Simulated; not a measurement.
C3H9OSi, charge +1, singlet, geometry from GFN2-xTB (a state made from the parent by changing its charge); PBE0/def2-SVP.

Here is a job for the program.
Input:
```yaml
crystal:
  periodic: [false, false, false]
  atoms:
    - {symbol: C, position_ang: [2.19090176, -0.87142099, 0.22398018]}
    - {symbol: O, position_ang: [1.08955479, 0.01458566, 0.21356373]}
    - {symbol: Si, position_ang: [-0.45273702, 0.16136378, -0.04972448]}
    - {symbol: C, position_ang: [-0.92834794, 1.93863892, 0.29234479]}
    - {symbol: C, position_ang: [-1.51413006, -1.28016632, -0.61479733]}
    - {symbol: H, position_ang: [2.20341066, -1.48596167, -0.67462738]}
    - {symbol: H, position_ang: [2.13813902, -1.50946644, 1.10565763]}
    - {symbol: H, position_ang: [3.09467653, -0.26486022, 0.26786336]}
    - {symbol: H, position_ang: [-1.37996895, 2.40672912, -0.58092587]}
    - {symbol: H, position_ang: [-1.65873895, 2.00819984, 1.09705599]}
    - {symbol: H, position_ang: [-0.05426394, 2.52734936, 0.57817808]}
    - {symbol: H, position_ang: [-1.41579209, -2.13699941, 0.05622657]}
    - {symbol: H, position_ang: [-1.22447893, -1.62162649, -1.61135523]}
    - {symbol: H, position_ang: [-2.57164617, -1.02145209, -0.65960617]}
basis:
  gaussian:
    orbitals: def2-SVP
hamiltonian:
  xc: pbe0
total_charge: 1
```

What the program printed (banner, timings and long lists left out):

```
Functional definition: PBE0
1335 factors; their error is unknown
mean field evaluation 1: about -13144.2204 eV, gradient 8.6e1 eV
mean field evaluation 2: about -13126.5769 eV, gradient 1.2e2 eV
mean field evaluation 4: about -13160.3470 eV, gradient 4.0e0 eV
mean field evaluation 8: about -13160.3799 eV, gradient 6.3e-2 eV
mean field evaluation 16: about -13160.4253 eV, gradient 1.2e-5 eV
mean field -13160.42531614 eV, -483.6367099116 hartree, gradient 1.2e-5 eV, S^2 0.000000; 0 other end points of the search recorded, 0 dependent functions left out
reference -13160.42534655 eV, -483.6367110289 hartree; 24, 24 occupied and 95, 95 virtual orbitals, 1335 factors
Total energy: -13160.42534655 eV, -483.6367110289 hartree
```
